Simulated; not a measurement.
Q: These are the eigenvalues of the occupied orbitals of an atom or ion with whole-number occupations (hartree). Method: non-relativistic Kohn-Sham, TPSS, spin-polarised, spherical densities, point nucleus; meta-GGA in the generalised Kohn-Sham scheme; computed with a radial shooting solver on a logarithmic mesh with Libxc functionals.

1s down: -4394.783
1s up: -4394.783
2s up: -850.6794
2s down: -850.6758
2p up: -827.7180
2p down: -827.7157
3s up: -286.7352
3s down: -286.6370
3p up: -275.7015
3p down: -275.6124
3d up: -255.3214
3d down: -255.2565
4s up: -131.7648
4s down: -131.6835
4p up: -126.5614
4p down: -126.4755
4d up: -117.1640
4d down: -117.0653
4f up: -105.2303

Which element is it, and in what charge state? The configuration may be excited. Open shells, if any, are filled with parallel spins first.

A: Z = 99, einsteinium, charge +52: Es52+ in [Kr] 4d10 4f1. The list shows which subshells hold electrons but not how many an open one holds; the 1s level, -4394.8 hartree, gives Z - s = 93.8 by -(Z - s)^2/2, which with screening narrows Z to a few neighbours, and the depths of the outer levels then fix element, charge and occupations together.

Timing: the run behind this took 0.17 s (wall time) on one thread (processor not recorded).
